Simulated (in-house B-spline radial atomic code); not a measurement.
The outermost shell (largest non-relativistic mean radius) with and without relativity; Dirac values are averaged over j. Computed with a B-spline radial code for spherical atoms: non-relativistic Hartree-Fock and Dirac-Hartree-Fock, averages of the configuration (point nuclei without relativity, finite nuclei with it).

| ion | configuration | outermost shell | radius non-relativistic (bohr) | radius Dirac (bohr) | radius change (%) | level non-relativistic (eV) | level Dirac (eV) | spin-orbit splitting (eV) |
| --- | --- | --- | --- | --- | --- | --- | --- | --- |
| Mg4+ | [He] 2s2 2p4 | 2s | 0.64834 | 0.6468 | -0.23727 | -179.817 | -180.26 | - |
| Cu4+ | [Ar] 3d7 | 3d | 0.79592 | 0.79864 | 0.34147 | -84.269 | -83.764 | 0.36988 |
| Zn4+ | [Ar] 3d8 | 3d | 0.76406 | 0.7667 | 0.34495 | -87.223 | -86.677 | 0.4524 |
| Ga4+ | [Ar] 3d9 | 3d | 0.7348 | 0.73736 | 0.34848 | -90.144 | -89.554 | 0.54819 |
| Sr4+ | [Ar] 3d10 4s2 4p4 | ? | ? | ? | ? | ? | ? | ? |
| In4+ | [Kr] 4d9 | 4d | 1.0983 | 1.105 | 0.60944 | -75.210 | -74.306 | 1.0025 |
| Tb4+ | [Xe] 4f7 | ? | ? | ? | ? | ? | ? | ? |
| Bi4+ | [Xe] 4f14 5d10 6s1 | 6s | 2.2112 | 1.991 | -9.9565 | -48.544 | -54.524 | - |
| Ac4+ | [Xe] 4f14 5d10 6s2 6p5 | 6p | 1.9413 | 1.8702 | -3.6624 | -56.515 | -58.287 | 8.0246 |
| No4+ | [Rn] 5f12 | 6p | 1.5681 | 1.4502 | -7.5185 | -71.535 | -78.809 | 20.754 |
| Lr4+ | [Rn] 5f13 | ? | ? | ? | ? | ? | ? | ? |
| Hs4+ | [Rn] 5f14 6d4 | 6d | 1.7175 | 1.7584 | 2.384 | -51.950 | -49.452 | 2.2692 |

**Question.** Fill in the row of Sr4+.

**Answer.** outermost shell: 4p; radius non-relativistic (bohr): 1.4603; radius Dirac (bohr): 1.4519; radius change (%): -0.57739; level non-relativistic (eV): -71.326; level Dirac (eV): -71.586; spin-orbit splitting (eV): 1.4158.

**Question.** Fill in the row of Tb4+.

**Answer.** outermost shell: 5p; radius non-relativistic (bohr): 1.4923; radius Dirac (bohr): 1.4564; radius change (%): -2.4067; level non-relativistic (eV): -73.599; level Dirac (eV): -75.264; spin-orbit splitting (eV): 5.5779.

**Question.** Fill in the row of Lr4+.

**Answer.** outermost shell: 6p; radius non-relativistic (bohr): 1.5503; radius Dirac (bohr): 1.4292; radius change (%): -7.8132; level non-relativistic (eV): -72.339; level Dirac (eV): -80.115; spin-orbit splitting (eV): 22.041.

Cost: 24 timed runs behind this took 0.03 to 2.7 s of wall time each (median 0.47 s), on one thread (processor not recorded).
